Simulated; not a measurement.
Species: Am. Configuration: [Rn] 5f7 7s2. All-electron calculation, non-relativistic Kohn-Sham, PBE, spin-polarised, spherical densities, point nucleus; open shells are filled with parallel spins first (spin-orbit coupling, left out, can overturn this in heavy ions); relativity is left out, which matters for an element this heavy. Program: a radial shooting solver on a logarithmic mesh with Libxc functionals.

Normalised radial functions P(r) = r R(r), r in bohr:

```
   r/bohr * 6s up, o 7s down (the largest magnitude, 0.928, reaches the edge; | marks zero, & curves that meet)
 0.000862                             o*
 0.001197                             o*
 0.001661                             o*
 0.002306                             |o*
 0.003201                             |o*
 0.004444                             |o *
 0.006169                             |o *
 0.008564                             |o *
  0.01179                             |o *
  0.01637                             o*
  0.02273                            *o
  0.03155                         *  o|
   0.0438                        *   o|
   0.0608                          * o|
   0.0844                             |o *
   0.1172                             | o    *
   0.1626                             |o  *
    0.224                      *    o |
   0.3109                    *     o  |
   0.4316                             | o  *
   0.5992                             |   o          *
   0.8318                             o*
    1.155       *               o     |
    1.603  *                     o    |
    2.225             *               |  o
    3.089                        *    |           o
    4.254                            *|              o
    5.905                             *           o
    8.197                             *    o
    11.38                             *o
     15.8                             &
```

6s up: eigenvalue -36.955 eV, 5 radial nodes at r = 0.0202, 0.0744, 0.182, 0.392, 0.842 bohr, <r> = 1.62 bohr, 90 % of the charge inside 2.31 bohr. 7s down: eigenvalue -3.129 eV, 6 radial nodes at r = 0.0202, 0.0744, 0.182, 0.390, 0.822, 1.99 bohr, <r> = 4.89 bohr, 90 % of the charge inside 7.15 bohr.

Timing: the run behind this needed 0.5 s (wall time) on one thread (processor not recorded).
